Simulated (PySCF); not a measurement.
Cartesian coordinates in Å; atom numbers follow the order of the lines, from 1:
```xyz
29

Zr   -1.321   -1.331   -0.004
F    -0.996   -0.960    1.892
F    -0.949   -0.993   -1.897
N     1.132   -0.997   -0.033
C     1.729   -1.332    1.262
C     1.709   -1.860   -1.069
C     1.337    0.418   -0.372
C     0.400    1.341    0.385
N    -1.011    1.124    0.035
C    -1.343    1.725   -1.259
C    -1.885    1.690    1.068
H     2.827   -1.200    1.229
H     1.503   -2.379    1.503
H     1.302   -0.715    2.059
H     2.799   -1.697   -1.156
H     1.222   -1.653   -2.029
H     1.523   -2.910   -0.806
H     1.175    0.527   -1.454
H     2.385    0.713   -0.172
H     0.686    2.393    0.191
H     0.504    1.174    1.466
H    -1.223    2.824   -1.220
H    -2.386    1.488   -1.510
H    -0.715    1.309   -2.054
H    -1.733    2.781    1.159
H    -2.932    1.495    0.799
H    -1.680    1.201    2.027
F    -3.220   -0.995   -0.038
F    -0.958   -3.224    0.026
```

Geometry: PBE0-D3(BJ)/def2-SVP; GIAO absolute shieldings from PySCF 2.14.0 with density-fitted response routines, gas phase, scalar relativity only through the core potential, averaged over equivalent atoms.

At KT2/pcSseg-1 (def2-TZVP on Zr) (324 basis functions):
```tsv
atoms	σ (ppm)
F28/F29	10.7
F2/F3	54.4
N4/N9	196.1
C7/C8	124.6
C5/C6/C10/C11	134.8
H12/H13/H14/H15/H16/H17/H22/H23/H24/H25/H26/H27	28.60
H18/H19/H20/H21	28.80
```

What do these become at PBE0/pcSseg-1 (def2-TZVP on Zr)?

Answers


```tsv
atoms	σ at PBE0/pcSseg-1 (def2-TZVP on Zr)	change
F28/F29	49.8	+39.1
F2/F3	92.7	+38.3
N4/N9	206.0	+9.9
C7/C8	127.7	+3.1
C5/C6/C10/C11	137.0	+2.2
H12/H13/H14/H15/H16/H17/H22/H23/H24/H25/H26/H27	28.75	+0.15
H18/H19/H20/H21	28.96	+0.16
```

The largest change is at F28/F29 (fluorine bonded to Zr). Cost: 324 basis functions.

Zr is described by an effective core potential, so it has no shielding of its own here; spin–orbit effects on the atoms bonded to it, which can be large, are absent, and the values of these neighbours are rough. The averaged H atoms aren't alike in the static structure (σ from 28 to 30 ppm); the average presumes fast exchange among these sites.

Wall times with 29 atoms in the input: PBE0/pcSseg-1 Zr:def2-TZVP NMR shielding, 2.3 min; KT2/pcSseg-1 Zr:def2-TZVP NMR shielding, 2.4 min. They ran on 2 threads of Intel Xeon Platinum 8259CL. Each time covers all that its run computed. The hosts were shared, so the times are rough.
